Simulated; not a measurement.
Problem. These are the eigenvalues of the occupied orbitals of an atom or ion with whole-number occupations (Ry). Calculated with a radial shooting solver on a logarithmic mesh with Libxc functionals: non-relativistic Kohn-Sham, RPBE, spin-unpolarised, spherical densities, point nucleus.

orbital  eigenvalue
1s        -6259.016
2s        -1064.197
2p        -1026.295
3s        -258.1935
3p        -240.0176
3d        -206.1128
4s        -59.71800
4p        -51.61081
4d        -36.60052
4f        -16.09805
5s        -10.91292
5p         -8.05466
5d         -3.28048
6s         -1.09954
6p         -0.49721

Which element is it, and in what charge state? The configuration may be excited.

Solution. Z = 85, astatine, charge 0: At in [Hg] 6p5. The list shows which subshells hold electrons but not how many an open one holds; the 1s level, -3129.5 hartree, gives Z - s = 79.1 by -(Z - s)^2/2, which with screening narrows Z to a few neighbours, and the depths of the outer levels then fix element, charge and occupations together.

Run time: the calculation behind this took 0.17 s on one thread (processor not recorded).
